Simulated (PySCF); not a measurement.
C2H6O3Si. Atoms are numbered in the order given.

```xyz
12

Si    -1.3515    -0.0331     0.0338
O     -2.2509     1.3476     0.1870
O      0.2904     0.4754     0.0023
C      1.2495    -0.4687    -0.0464
C      2.6386     0.1098    -0.0704
O      0.9802    -1.6476    -0.0647
H     -1.6174    -0.8341     1.2436
H     -1.6292    -0.7347    -1.2440
H     -2.2436     1.9774    -0.5430
H      3.3800    -0.6965    -0.1120
H      2.7481     0.7741    -0.9415
H      2.7963     0.7269     0.8275
```
Charge 0, spin multiplicity 1.

Geometry optimised at B3LYP-D3(BJ)/def2-SVP. Other conformers were not sampled.

Method: PBE0/def2-TZVP (PySCF).

ESP charges are fitted to the potential on shells at 1.4 to 2.0 van der Waals radii. Atomic charges (e):

| atom | IAO | Löwdin | ESP fit | meta-Löwdin |
|---|---|---|---|---|
| Si1 | 1.21 | 0.13 | 0.65 | 1.07 |
| O2 | -0.80 | -0.13 | -0.65 | -0.75 |
| O3 | -0.61 | 0.14 | -0.47 | -0.58 |
| C4 | 0.55 | -0.52 | 0.86 | 0.54 |
| C5 | -0.48 | -0.27 | -0.74 | -0.39 |
| O6 | -0.47 | 0.11 | -0.56 | -0.46 |
| H7 | -0.14 | -0.03 | -0.05 | -0.10 |
| H8 | -0.16 | -0.04 | -0.11 | -0.12 |
| H9 | 0.37 | 0.18 | 0.44 | 0.36 |
| H10 | 0.17 | 0.14 | 0.21 | 0.14 |
| H11 | 0.17 | 0.14 | 0.20 | 0.14 |
| H12 | 0.18 | 0.14 | 0.21 | 0.15 |

### Question
Give the Mayer and Wiberg (Löwdin basis) orders of the bonds. (Estimate from the structure and the level; the computed values follow.)

### Answer

```csv
bond,Mayer,Wiberg
Si1–O2,1.22,1.71
Si1–O3,0.95,1.30
O3–C4,1.15,1.70
C4–C5,1.01,1.26
C4–O6,2.00,2.64
Si1–H7,0.95,0.94
Si1–H8,0.94,0.94
O2–H9,0.87,1.02
C5–H10,0.97,0.90
C5–H11,0.94,0.88
C5–H12,0.94,0.88
```
